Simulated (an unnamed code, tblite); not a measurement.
Removing and adding an electron: `COc1ccc(-c2ccc(-c3ccc(-c4ccc(-c5ccc(-c6ccc(C(F)=C(F)F)cc6)o5)o4)o3)o2)cc1`. Charge 0, multiplicity 1. Geometry: r2SCAN-D4/def2-SVP. The unnamed code, gas phase; energy differences of separate SCF runs; the oxidised species was run as a doublet alone; the reduced species was run as a doublet alone.

The xTB rows come from tblite. Single mean-field runs in def2-SVP are fitted with def2-universal-jkfit.

| level | −HOMO (eV) | vertical IE (eV) | −LUMO (eV) | vertical EA (eV) | HOMO–LUMO gap (eV) | IE − EA (eV) | remarks |
| --- | --- | --- | --- | --- | --- | --- | --- |
| GFN1-xTB | 10.38 | 11.84 | 8.68 | 7.21 | 1.70 | 4.63 | – |
| GFN2-xTB | 9.64 | 11.12 | 7.99 | 6.47 | 1.65 | 4.66 | – |
| PBE-D4/def2-SVP | 4.24 | 5.67 | 2.48 | 1.15 | 1.75 | 4.52 | HOMO above zero (-1 doublet) |
| PBE0-D4/def2-SVP | 5.00 | 6.01 | 1.95 | 1.03 | 3.05 | 4.99 | – |

   A HOMO above zero means that the electron is unbound at that level or that self-interaction error raises the level; the energy of removing that electron tells which. Raw xTB energy differences between charge states are shifted by several eV; the methods need an empirical correction for them. Sets without diffuse functions give affinities that are too small.

The unnamed code was a development build.
